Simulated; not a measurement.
The aim was a calculation of C3H4O3, charge -1, doublet, geometry from GFN2-xTB (a state made from the parent by changing its charge; the spin is typed, not shown lowest) (a gas-phase anion, which may not be bound at this level) with B3LYP/STO-3G.

Input for the program:
Input:
```yaml
crystal:
  atoms:
    - {symbol: O, position_ang: [1.71742393, -0.03177659, 0.85252653]}
    - {symbol: C, position_ang: [0.97636781, -0.06628457, -0.17028303]}
    - {symbol: O, position_ang: [0.01616300, -1.17164394, -0.33717524]}
    - {symbol: C, position_ang: [-1.22627836, -0.70774413, 0.07429992]}
    - {symbol: C, position_ang: [-1.14104338, 0.84061001, -0.03969438]}
    - {symbol: O, position_ang: [0.14126985, 1.10101129, -0.50449469]}
    - {symbol: H, position_ang: [-1.44721444, -1.00351882, 1.11583184]}
    - {symbol: H, position_ang: [-2.00802791, -1.12409807, -0.58013152]}
    - {symbol: H, position_ang: [-1.87789943, 1.23977864, -0.75416695]}
    - {symbol: H, position_ang: [-1.31998888, 1.30762429, 0.94567881]}
basis:
  gaussian:
    orbitals: STO-3G
hamiltonian:
  xc: b3lyp
total_charge: -1
magnetization: {spin_polarized: true, initial_magnetization: 1}
```

Output, abridged:

```
Error: YAML parse error: error: line 2 column 3: crystal: missing field `lattice` (a structure is typed as `lattice` and `atoms`, a molecule's as `atoms` in Å alone, or read from a run's directory, `checkpoint`)
 --> <input>:2:3
  |
1 | crystal:
2 |   atoms:
  |   ^ crystal: missing field `lattice` (a structure is typed as `lattice` and `atoms`, a molecule's as `atoms` in Å alone, or read from a run's directory, `checkpoint`)
3 |     - {symbol: O, position_ang: [1.71742393, -0.03177659, 0.8525265…
4 |     - {symbol: C, position_ang: [0.97636781, -0.06628457, -0.170283…
  |
```

Find the mistake and give the fix.

periodic was left out. The program stops before any SCF cycle: `Error: YAML parse error: error: line 2 column 3: crystal: missing field 'lattice' (a structure is typed as 'lattice' and 'atoms', a molecule's as 'atoms' in Å alone, or read from a run's directory, 'checkpoint')`. Mend: periodic: [false, false, false].
```diff
 crystal:
+  periodic: [false, false, false]
   atoms:
```
The mended run converges to -337.64782 Eh.
